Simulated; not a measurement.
Neutral bismuth, 83 electrons, occupied as [Hg] 6p2.5 7p0.5 (fractional occupations, a model configuration). Calculated with a radial shooting solver on a logarithmic mesh with Libxc functionals: Dirac Kohn-Sham, revPBE, spin-unpolarised, spherical densities, finite nucleus; open shells fill j = l - 1/2 first; Fermi nuclear charge, rms radius 5.5211 fm.

X-ray form factor f0, the Fourier transform of the density (f0(0) = 83):

sin(theta)/lambda (1/angstrom),f0 (electrons)
0.05,81.349
0.1,78.332
0.15,74.410
0.2,70.258
0.25,66.215
0.3,62.398
0.4,55.526
0.5,49.655
0.6,44.696
0.8,36.862
1,30.785
1.25,24.812
1.5,20.452
2,15.525

Time and hardware: the run behind this took 0.26 s of wall time on one thread (processor not recorded).
